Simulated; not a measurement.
Ir+, 76 electrons, occupied as [Xe] 4f14 5d7 6s1. All-electron calculation, Dirac Kohn-Sham, XLYP, spin-unpolarised, spherical densities, finite nucleus; open shells fill j = l - 1/2 first; Fermi nuclear charge, rms radius 5.4032 fm. Program: a radial shooting solver on a logarithmic mesh with Libxc functionals.

Radial electron density D(r) = 4 pi r^2 rho(r):

r (bohr)  D(r) (e/bohr)
0.001387          15.28
0.001615          18.98
0.00188           23.44
0.002188          28.74
0.002548          34.97
0.002966          42.16
0.003453          50.30
0.003988          58.78
0.004642          68.36
0.005404          78.22
0.006291          87.86
0.007324          96.63
0.008527          103.8
0.009926          108.6
0.01156           110.6
0.01335           109.8
0.01554           106.6
0.01809           102.2
0.02106           98.62
0.02451           98.17
0.02854           102.6
0.03322           112.1
0.03867           124.8
0.04466           135.9
0.052             142.1
0.06053           139.4
0.07047           128.9
0.08204           116.8
0.09551           111.1
0.1112            115.8
0.1294            126.5
0.1495            131.9
0.174             123.5
0.2026            101.7
0.2358            79.60
0.2746            70.45
0.3196            75.57
0.3721            83.22
0.4332            80.81
0.5003            67.28
0.5824            48.44
0.678             33.27
0.7893            24.64
0.9189            20.27
1.07              16.95
1.245             13.27
1.45              9.536
1.674             6.557
1.949             4.252
2.269             2.683
2.642             1.621
3.075            0.9075
3.58             0.4539
4.168            0.1962
4.852           0.07088
5.604           0.02191
6.524          0.004782
7.595         0.0007578

D(r) has 4 maxima, at r = 0.0118, 0.0537, 0.149, 0.390 bohr, and minima at 0.0232, 0.0963, 0.277 bohr, inside which lie 2.03, 11.09, 29.97 electrons.

Timing: the run behind this took 0.23 s of wall time on one thread (processor not recorded).
